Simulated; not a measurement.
A made-up structure of C2H4NSi (charge -1), closed shell:

| atom | x (Å) | y (Å) | z (Å) |
| --- | --- | --- | --- |
| C1 | -0.0412 | 1.8106 | -1.2634 |
| C2 | -0.2529 | -1.6473 | 0.6202 |
| Si3 | 1.0270 | -0.3669 | 0.7020 |
| N4 | 0.3161 | 0.9816 | -0.4424 |
| H5 | -0.3414 | 2.5357 | -1.9835 |
| H6 | 0.5550 | 0.3354 | 1.9818 |
| H7 | -0.0502 | -2.3623 | -0.1357 |
| H8 | -1.2463 | -1.3050 | 0.4798 |

It is relaxed with PBE-D4/def2-SVPD and then PBE0-D4/def2-TZVPD. Atoms count as bonded within 1.22 times the sum of their covalent radii (H–H: 0.88 Å). The end point is not checked to be a true minimum.

**Question.** Does its bonding change? (Judge from chemistry; the calculation decides.)

**Answer.** Computed: No: no bond forms or breaks.

Where it ends: The first stage lowers the energy by 1.09 eV in 18 steps. It ends as C₂H₄NSi ([CH][N][SiH][CH2]), total charge -1:
C1  (-0.125, 2.163, -1.292)
C2  (-0.451, -1.655, 0.451)
Si3  (0.105, -0.024, 0.576)
N4  (0.148, 1.194, -0.510)
H5  (0.753, 2.328, -1.994)
H6  (0.751, 0.382, 1.855)
H7  (-0.929, -2.086, -0.421)
H8  (-0.285, -2.320, 1.293)
(Å)

Labels in which every atom is bracketed show which atoms are joined, not bond orders.

For scale, one of the runs: PBE0-D4/def2-TZVPD relaxation, 190 basis functions, launched by `dft run in.yaml --threads 2 --pin off --events-out ev --progress --plain --max-ram 4352MiB`. Hardware: 2 CPU threads of an AMD EPYC 9B45, shared host. Wall time about 34 s.
